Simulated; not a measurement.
Bk3+, configuration [Rn] 5f8.

Method: Dirac Kohn-Sham, BLYP, spin-unpolarised, spherical densities, finite nucleus; open shells fill j = l - 1/2 first; Fermi nuclear charge, rms radius 5.82 fm (estimated from 0.836 A^(1/3) + 0.57 fm); computed with a radial shooting solver on a logarithmic mesh with Libxc functionals.

Energy parts (hartree):
| part | energy |
|---|---|
| total | -32199.0383 |
| kinetic | 40601.2723 |
| electron-nucleus | -84094.0176 |
| Hartree | 11822.9507 |
| exchange-correlation | -529.2436 |

Orbitals (lengths in bohr, moments of r in powers of bohr):
orbital,occ.,eigenvalue (hartree),<r>,<r^4>,small-component weight
1s1/2,2,-4841.261,0.01260,1.474e-07,1.44e-01
2s1/2,2,-923.6872,0.05203,0.00001942,3.44e-02
2p1/2,2,-893.6045,0.04176,0.00001088,3.46e-02
2p3/2,4,-709.9604,0.05270,0.00002259,2.86e-02
3s1/2,2,-237.8337,0.1358,0.0006894,1.19e-02
3p1/2,2,-223.8269,0.1271,0.0005772,1.19e-02
3p3/2,4,-180.9291,0.1467,0.0009808,1.01e-02
3d3/2,4,-158.6897,0.1260,0.0006119,9.99e-03
3d5/2,6,-150.2594,0.1317,0.0007096,9.56e-03
4s1/2,2,-63.16936,0.2937,0.01362,4.41e-03
4p1/2,2,-56.69725,0.2909,0.01365,4.31e-03
4p3/2,4,-45.21577,0.3288,0.02192,3.62e-03
4d3/2,4,-34.91929,0.3234,0.02227,3.41e-03
4d5/2,6,-32.84838,0.3344,0.02529,3.25e-03
4f5/2,6,-19.28516,0.3190,0.02461,2.91e-03
4f7/2,8,-18.72173,0.3243,0.02615,2.84e-03
5s1/2,2,-15.12143,0.6018,0.2295,1.49e-03
5p1/2,2,-12.49641,0.6217,0.2681,1.39e-03
5p3/2,4,-9.60360,0.7018,0.4357,1.14e-03
5d3/2,4,-5.74450,0.7730,0.6921,9.34e-04
5d5/2,6,-5.31308,0.8007,0.7987,8.79e-04
5f5/2,6,-1.17344,1.153,5.263,4.55e-04
5f7/2,2,-1.11589,1.186,5.992,4.33e-04
6s1/2,2,-2.99259,1.318,5.385,3.68e-04
6p1/2,2,-2.20777,1.460,8.429,2.97e-04
6p3/2,4,-1.73187,1.697,15.46,2.19e-04

The highest occupied level is 5f7/2 at -30.365 eV. For comparison, the ionisation energy in NIST's Atomic Spectra Database is 36.0 eV (semi-empirical). In exact Kohn-Sham theory the highest level is minus the ionisation energy, but local and semilocal functionals leave it too shallow, through self-interaction and a potential that decays too fast; potentials with the right tail come closer.

Beside tabulated values, note that spin-unpolarised runs miss the spin-polarisation part of the exchange energy of open shells.

The calculation behind this took 0.2 s on one thread (processor not recorded).
